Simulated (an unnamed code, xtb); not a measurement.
One start, two levels: F3Na3, start arrangement: planar ring, atoms in the order Na-F-Na-F-Na-F.

```xyz
6

Na    -0.1170     1.6304    -1.4965
F     -1.8810     1.1459    -0.2456
Na    -1.7641    -0.4845     1.2510
F      0.1170    -1.6304     1.4965
Na     1.8810    -1.1459     0.2456
F      1.7641     0.4845    -1.2510
```
Charge 0, spin multiplicity 1.

With GFN2-xTB (xtb) the first stationary point (minimum) lies 114.8 kJ/mol below the start; the network of the start is kept, and the end is planar, 9 bonds (3 F with 2 neighbours, 3 Na with 4 neighbours); point group D3h.

**Question.** What does B3LYP (VWN5)-D3(BJ)/def2-TZVP, restricted as run in the unnamed code give from the same start?

**Answer.** The same connectivity: the first stationary point (minimum) lies 39.96 kJ/mol below the start; the network of the start is kept, and the end is planar, 9 bonds (3 F with 2 neighbours, 3 Na with 4 neighbours); point group D3h.
Distances (Å): Na1–F2 2.057, Na1–Na3 3.477, Na1–Na5 3.477, Na1–F6 2.057, F2–Na3 2.057, Na3–F4 2.057, Na3–Na5 3.477, F4–Na5 2.057, Na5–F6 2.057; angles (°): F2–Na1–Na3 32.3, F2–Na1–Na5 92.3, F2–Na1–F6 124.6, Na3–Na1–Na5 60.0, Na3–Na1–F6 92.3, Na5–Na1–F6 32.3, Na1–F2–Na3 115.4, Na1–Na3–F2 32.3, Na1–Na3–F4 92.3, Na1–Na3–Na5 60.0, F2–Na3–F4 124.6, F2–Na3–Na5 92.3, F4–Na3–Na5 32.3, Na3–F4–Na5 115.4 (the first ones only).  Bonds are judged by distance (1.2 times the sum of covalent radii, 1.32 for bridging hydrogen, 1.5 where pieces are held stiffly; atoms across a flat four-ring of two O, N, S or halogen bridges, and doubly bridged s-block atoms, are not joined).
